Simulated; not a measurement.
A set of 12 reactions (redistribution), with CCSD(T)/CBS values in kJ/mol:

| reaction | ΔE |
| --- | --- |
| `C[B](F)[GeH3]` + `CS[SiH3]` → `CB(F)[SiH3]` + `C[S][GeH3]` | 26.3 |
| `O[SiH](F)O[SiH2]Cl` + `C[SiH2]S[SiH2]F` → `C[SiH2]S[SiH2]Cl` + `O[SiH](F)O[SiH2]F` | 1.3 |
| `B[SiH2][SiH](N)F` + `OBCl` → `N[SiH](F)Cl` + `B[SiH2]BO` | 8.1 |
| `C=C[SiH3]` + `O=C(S)O[SiH3]` → `C=C[SiH2]C(=O)S` + `O[SiH3]` | 8.6 |
| `F[Si](F)([SeH])[SeH]` + `CO[SiH3]` → `F[SiH](F)[SeH]` + `CO[SiH2][SeH]` | -2.4 |
| `FCO[SiH2]BCl` + `OBCO` → `OCBBCl` + `O[SiH2]OCF` | 29.9 |
| `C[O][In]([CH3])[O]C` + `CBF` → `C[O][In]([CH3])[F]` + `CBOC` | -47.0 |
| `[F][Mg][F]` + `C[S][MgH]` → `C[S][Mg][F]` + `[F][MgH]` | -7.2 |
| `C=[CH][AlH][CH3]` + `O[SiH](O)N[SiH2]Cl` → `C=[CH][AlH][SiH2]Cl` + `CN[SiH](O)O` | 152.5 |
| `[SiH3][SnH3]` + `F[SiH2]P[SiH3]` → `[SiH3]P[SiH3]` + `F[SiH2][SnH3]` | 11.4 |
| `OB1O[SiH2]1` + `[SiH3]NC=S` → `B1O[SiH2]1` + `OC(=S)N[SiH3]` | 118.2 |
| `[OH][GeH2][SiH2]S` + `NBOCF` → `FCOB[SiH2]S` + `[NH2][GeH2][OH]` | 148.2 |

Isolated molecules relaxed with PBE0-D4/def2-TZVP; ΔE leaves out vibrations. CCSD(T)/CBS adds triple-zeta CCSD(T) − MP2 to the extrapolated MP2 energy (def2 sets, frozen cores). This one scheme is used for every species. DFT in def2-TZVPP. B3LYP here is the variant with VWN-RPA as its local correlation; programs differ in this. Elements past krypton have def2 core potentials. For Ge, In, Mg, Se, Sn outer-core shells are correlated without core-valence functions, which leaves a few kJ/mol of doubt a bond. Scalar relativity is left out up to krypton. Each species was taken in one conformer, which may not be the lowest. Close contacts that the SMILES don't draw, and that count in the energies: B···O 1.69 Å in `OCBBCl`.

**Question.** Give the mean, mean absolute and largest difference (level minus CCSD(T)/CBS, kJ/mol) for: PBE-D4, r2SCAN-D4, ωB97M-V, B2PLYP, PBE0, B3LYP, HF/def2-TZVPP, SCS-MP2/def2-TZVPP, CCSD/def2-TZVPP, CCSD(T)/def2-TZVPP, HF/def2-QZVPP, SCS-MP2/def2-QZVPP, HF/CBS(def2), CCSD/CBS(def2). (An estimate is asked.)

**Answer.** The program gave:
```json
{"level": "PBE-D4", "mean": "-0.6", "mean absolute": "5.7", "largest": "-20.1"}
{"level": "r2SCAN-D4", "mean": "1.1", "mean absolute": "3.3", "largest": "9.4"}
{"level": "ωB97M-V", "mean": "1.3", "mean absolute": "3.4", "largest": "9.1"}
{"level": "B2PLYP", "mean": "0.7", "mean absolute": "2.0", "largest": "4.6"}
{"level": "PBE0", "mean": "-0.4", "mean absolute": "4.8", "largest": "-17.1"}
{"level": "B3LYP", "mean": "0.4", "mean absolute": "4.3", "largest": "-9.4"}
{"level": "HF/def2-TZVPP", "mean": "1.7", "mean absolute": "6.6", "largest": "23.8"}
{"level": "SCS-MP2/def2-TZVPP", "mean": "0.3", "mean absolute": "2.6", "largest": "-5.5"}
{"level": "CCSD/def2-TZVPP", "mean": "0.5", "mean absolute": "2.1", "largest": "8.0"}
{"level": "CCSD(T)/def2-TZVPP", "mean": "0.3", "mean absolute": "1.8", "largest": "5.5"}
{"level": "HF/def2-QZVPP", "mean": "1.5", "mean absolute": "7.0", "largest": "23.4"}
{"level": "SCS-MP2/def2-QZVPP", "mean": "0.0", "mean absolute": "2.2", "largest": "6.4"}
{"level": "HF/CBS(def2)", "mean": "1.5", "mean absolute": "7.0", "largest": "23.3"}
{"level": "CCSD/CBS(def2)", "mean": "0.2", "mean absolute": "1.0", "largest": "3.4"}
```

The largest T1 diagnostic in the set is 0.017, for `B1O[SiH2]1` (customary mark 0.02).

CCSD(T)/CBS is a level of theory with its own doubt, and the functionals carry their triple-zeta basis error, so these figures describe this set and don't rank the functionals.

Wall-clock times of runs on species here (3 to 15 atoms): PBE-D4/def2-TZVPP single point (48 runs), 0.45 to 4.6 s each on 2 to 4 threads, plus one NVIDIA H100 GPU for 3 of the runs; r2SCAN-D4/def2-TZVPP single point (48 runs), 0.85 to 10 s each on 2 to 4 threads, plus one NVIDIA H100 GPU for 3 of the runs; wB97M-V/def2-TZVPP single point (48 runs), 1.7 to 21 s each on 2 to 4 threads, plus one NVIDIA H100 GPU for 3 of the runs; CCSD(T)/def2-QZVPP single point (5 runs), 6.5 s to 4.8 min each on 2 threads, plus one NVIDIA H100 GPU for 2 of the runs; PBE0-D4/def2-TZVP relaxation (48 runs), 2.3 s to 4.4 min each on 2 to 4 threads, plus one NVIDIA H100 GPU for 3 of the runs; PBE0-D4/def2-TZVP vibrational analysis (36 runs), 5.5 s to 5.5 min each on 2 to 4 threads, plus one NVIDIA H100 GPU for one of the runs. They ran on various AMD EPYC, Arm Neoverse and Intel Xeon processors (where recorded). Some hosts and some GPUs were shared, and the program was a development build.
